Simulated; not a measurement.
Effect of the nuclear size on the seaborgium ion Sg+, [Rn] 5f14 6d3 7s2. Method: Dirac Kohn-Sham, LDA (Slater exchange, Perdew-Wang correlation), spin-unpolarised, spherical densities, finite nucleus; open shells fill j = l - 1/2 first; Fermi nuclear charge, rms radius 5.97 fm; computed with a radial shooting solver on a logarithmic mesh with Libxc functionals. The rms radius is varied about that value; shifts are against it.

rms radius (fm)	total energy shift (eV)	density at nucleus (e/bohr^3)	1s1/2 shift (meV)	2s1/2 shift (meV)	6s1/2 shift (meV)	6p1/2 shift (meV)	7s1/2 shift (meV)	6d3/2 shift (meV)	7p1/2 (empty) shift (meV)
5.2745	-317	2.255e+07	-116000	-23100	-93.0	-5.35	-9.15	5.38	1.31
5.4773	-225	2.188e+07	-82700	-16400	-66.0	-3.80	-6.49	3.82	0.930
5.9666	0	2.043e+07	0.000	0.000	0.000	0.000	0.000	0.000	0.000
6.4618	232	1.916e+07	85100	16800	67.8	3.95	6.67	-3.93	-0.953
7.154	562	1.766e+07	206000	40700	164	9.65	16.2	-9.52	-2.30

Slopes of the eigenvalues against <r^2> in GHz/fm^2, as finite differences over the two radii next to the reference (eigenvalue slopes, not the field-shift constants of lines): 1s1/2 3450000, 2s1/2 683000, 6s1/2 2750, 6p1/2 160, 7s1/2 271, 6d3/2 -159, 7p1/2 (empty) -38.7.

Cost: 5 timed runs behind this took 0.21 s of wall time each, on one thread (processor not recorded).
